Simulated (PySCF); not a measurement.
All values below come from r2SCAN-D4/def2-TZVP (PySCF). All species are isolated molecules in the gas phase. One relaxed conformer stands for a flexible species; it need not be the lowest. Excitations are Tamm–Dancoff values on a coarser integration grid. The basis has no diffuse functions, so Rydberg states are missing or too high.

Reference species (SMILES): `[CH3][Al]([CH3])[OH]` (C–Al–O–H torsion 2°) (neutral, multiplicity 1).

```yaml
T1 excitation (TDA): 5.87 eV
HOMO: -6.62 eV
LUMO: -0.33 eV
HOMO–LUMO gap: 6.29 eV
```

After one change: the T1 excitation (TDA) rises by 0.65 eV; the HOMO decreases by 1.06 eV; the LUMO falls by 0.44 eV; the HOMO–LUMO gap goes up by 0.62 eV.

Q: Name the change that produced these shifts. The new species is one of these.
A. `[CH3][Al]([CH3])[CH3]`
B. `[OH][Al]([OH])[OH]`
C. `[CH3][Al]([OH])[OH]` (O–Al–O–H torsion -1°, O–Al–O–H torsion 1°)

A: B, `[OH][Al]([OH])[OH]`
